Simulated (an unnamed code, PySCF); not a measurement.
Reaction R1 → P1 + P2, each structure at its B3LYP-D3(BJ)/def2-TZVP stationary point, reached from a drawn start (curvature not checked).
R1: H2O3S (SMILES O=S(O)O), charge 0, multiplicity 1.
P1: H2O (SMILES O), charge 0, multiplicity 1.
P2, SO2 (SMILES O=S=O) (charge 0, multiplicity 1):
```xyz
3

S      0.0000     0.0000     0.4878
O      0.0000     1.2386    -0.2438
O      0.0000    -1.2386    -0.2438
```

P less R. No zero-point or thermal terms. One arrangement of each flexible species, with no search for the lowest.

Frozen-core correlation throughout. CBS: X⁻³ extrapolation of the correlation energy, Hartree–Fock from the larger set.

Run with the unnamed code (Gaussian basis) for Hartree–Fock, density functionals and correlated methods; PySCF for the D3/D4 terms. No computed number here is a measurement.

PBE/def2-TZVPPD gives -4.9 kJ/mol for the reaction energy.

Problem. Where do these levels fall relative to PBE: PBE-D3(BJ)/def2-TZVPPD, r2SCAN/def2-TZVPPD, PBE0/def2-TZVPPD, wB97M-V/def2-TZVPPD, B2PLYP/def2-TZVPPD, MP2/CBS(aug-cc-pV(T+d)Z, aug-cc-pV(Q+d)Z), MP2/CBS(aug-cc-pV(T+d)Z, aug-cc-pV(Q+d)Z) + ΔCCSD(T)/aug-cc-pV(T+d)Z.

Solution. Each level's reaction energy less PBE's: PBE-D3(BJ)/def2-TZVPPD 5.0; r2SCAN/def2-TZVPPD 10.3; PBE0/def2-TZVPPD 14.4; wB97M-V/def2-TZVPPD 9.8; B2PLYP/def2-TZVPPD -14.2; MP2/CBS(aug-cc-pV(T+d)Z, aug-cc-pV(Q+d)Z) -15.1; MP2/CBS(aug-cc-pV(T+d)Z, aug-cc-pV(Q+d)Z) + ΔCCSD(T)/aug-cc-pV(T+d)Z -2.4 kJ/mol. 4 of 7 lie above PBE; the widest gap is to MP2/CBS(aug-cc-pV(T+d)Z, aug-cc-pV(Q+d)Z).

The unnamed code is a quantum-chemistry and plane-wave program.
